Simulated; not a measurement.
Gas-phase electronic energies from the program, PBE0-D4/def2-TZVP geometries. CCSD(T)/CBS adds triple-zeta CCSD(T) − MP2 to the extrapolated MP2 energy (def2 sets, frozen cores). Scalar relativity is left out up to krypton. Each species was taken in one conformer, which may not be the lowest.

Reaction (formal exchange of groups at a Zn–H bond): `F[CH2][ZnH]` + `CCC(C)F` → `[CH3][Zn][CH2]F` + `CCCF`

| species | SCS-MP2/def2-QZVPP energy (Eh) |
| --- | --- |
| `F[CH2][ZnH]` | -1917.86666 |
| `CCC(C)F` | -257.30082 |
| `[CH3][Zn][CH2]F` | -1957.11585 |
| `CCCF` | -218.05746 |

Problem. Work out ΔE.

Solution. ΔE = (-1957.11585) + (-218.05746) − (-1917.86666) − (-257.30082) = -0.00583 Eh = -0.16 eV. CCSD(T)/CBS gives -0.14 eV.

Largest T1 diagnostic among the species: 0.014.

In def2-TZVPP, CCSD(T) changes the Hartree–Fock value by −0.09 eV (the triples alone add −0.01 eV) and MP2 changes it by −0.15 eV. The D4 term adds +0.05 eV with B3LYP and +0.03 eV with PBE0; it sums over pairs of atoms, weighted by their polarisabilities, and B3LYP, whose exchange is more repulsive, gets the larger term.

B3LYP here is the variant with VWN-RPA as its local correlation; programs differ in this.

Wall-clock times of runs on species here (6 to 14 atoms): PBE0-D4/def2-TZVPP single point (4 runs), 1.7 to 3.3 s each on 2 to 4 threads; CCSD(T)/def2-TZVPP single point (2 runs), 36 s to 5.3 min each on 4 threads. They ran on Intel Xeon 6975P-C or Intel Xeon Platinum 8175M (where recorded). Some hosts were shared, and the program was a development build.
